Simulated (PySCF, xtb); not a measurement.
CH₅ClGeO₂, SMILES [CH3][Ge]([OH])([OH])[Cl]. One conformer was computed; it need not be the lowest.

Harmonic wavenumbers (cm⁻¹) from GFN2-xTB in xtb at its own minimum, in rising order: 83, 118, 146, 167, 185, 209, 224, 256, 351, 525, 563, 585, 753, 784, 798, 820, 1300, 1432, 1438, 3031, 3042, 3049, 3633, 3665.

**Question.** What does PySCF 2.14.0 with PBE-D3(BJ)/def2-SVP give at its own minimum? (An estimate is asked for; the answer gives what the named calculation found.)

**Answer.** 53, 98, 159, 185, 192, 211, 228, 292, 392, 604, 685, 704, 774, 784, 881, 902, 1206, 1375, 1378, 3000, 3114, 3121, 3720, 3727. Paired by order, the mean absolute difference is 51 cm⁻¹ and the zero-point energies are 38.8 and 39.7 kcal/mol.
